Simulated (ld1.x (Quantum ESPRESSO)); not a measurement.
Scattering properties, TM potential for Po (Z = 84)

ld1.x (Quantum ESPRESSO) 7.5 input, shortened:

```
&input
   title='Po', zed=84., rel=2, dft='PBESOL', iswitch=3,
   config='[Xe] 4f14 5d10 6s2 6p4 6d-2', rel_dist='average'
 /
 &inputp
   pseudotype=2, tm=.true., lloc=-1, rcloc=1.60,
   nlcc=.true., rcore=1.40
 /
3
6S  1  0   2.00   0.00  1.70  1.70  0.0
6P  2  1   4.00   0.00  1.75  1.75  0.0
6D  3  2  -2.00   0.35  1.65  1.65  0.0
 &test
   configts(1)='6s2 6p4'
 /
```

Open shells are filled in proportion to 2j + 1 (rel_dist='average').

The phase is arctan(r·u′/u) with u = r·R(r), unwrapped; energies in Ry, scanned from -3 to 5 Ry. A pole is an energy at which the radial function vanishes at the test radius. The pseudo phase is shifted by a multiple of π to meet the all-electron one at the reference energy, and phase errors are pseudo minus all-electron; the curves can meet again beyond the range given. Levels narrower than the energy grid can be missing from the lists of poles. Where the grid stepped over a known ghost or core level, its pole and its step of π were put in at the level’s energy.

```json
{"channel": "s", "radius (bohr)": "1.89", "reference energy (Ry)": "-1.24", "poles, all-electron": "3.74", "poles, pseudo": "3.22", "unbroken range about the reference energy with phases within 0.05 rad": "below 4.7", "phase error 1 Ry above the reference energy (rad)": "-0.004"}
{"channel": "p1/2", "radius (bohr)": "1.89", "reference energy (Ry)": "-0.55", "poles, all-electron": "none", "poles, pseudo": "-0.13", "unbroken range about the reference energy with phases within 0.05 rad": "below -0.3", "phase error 1 Ry above the reference energy (rad)": "-2.957"}
{"channel": "p3/2", "radius (bohr)": "1.89", "reference energy (Ry)": "-0.37", "poles, all-electron": "none", "poles, pseudo": "-1.08", "unbroken range about the reference energy with phases within 0.05 rad": "-0.9 to 0.4", "phase error 1 Ry above the reference energy (rad)": "+0.086"}
{"channel": "d3/2", "radius (bohr)": "1.89", "reference energy (Ry)": "0.35", "poles, all-electron": "-1.89", "poles, pseudo": "1.46", "unbroken range about the reference energy with phases within 0.05 rad": "-1.2 to 1.0", "phase error 1 Ry above the reference energy (rad)": "-2.261"}
{"channel": "d5/2", "radius (bohr)": "1.89", "reference energy (Ry)": "0.35", "poles, all-electron": "-1.54", "poles, pseudo": "-2.79, -1.55, 1.24", "unbroken range about the reference energy with phases within 0.05 rad": "-1.0 to 0.9", "phase error 1 Ry above the reference energy (rad)": "-2.960"}
```

Note: ghost states, extra bound levels that the all-electron valence spectrum of the same l lacks: s at -99.9 eV, d3/2 at -49.8 eV, d5/2 at -21.1 eV, p3/2 at -15.2 eV, p1/2 at -1.76 eV. A true bound ghost makes a file unfit for plane-wave use.

Phases in the d5/2 channel:

| E (Ry) | all-electron | pseudo |
| --- | --- | --- |
| -3.00 | 0.498 | 1.604 |
| -2.52 | -0.888 | 1.540 |
| -2.04 | -1.407 | 1.498 |
| -1.56 | -1.567 | 1.467 |
| -1.08 | -1.647 | -1.701 |
| -0.60 | -1.700 | -1.725 |
| -0.12 | -1.743 | -1.750 |
| 0.36 | -1.781 | -1.781 |
| 0.84 | -1.821 | -1.852 |
| 1.32 | -1.864 | -4.809 |
| 1.80 | -1.915 | -4.922 |
| 2.28 | -1.981 | -4.964 |
| 2.76 | -2.070 | -5.002 |
| 3.24 | -2.201 | -5.045 |
| 3.72 | -2.409 | -5.098 |
| 4.20 | -2.752 | -5.168 |
| 4.68 | -3.245 | -5.266 |

The phases are scanned on a grid, which can step over a narrow ghost, so a range of agreement may be shorter than given.

The calculation behind this took 2.8 s of wall time on one thread (processor not recorded).
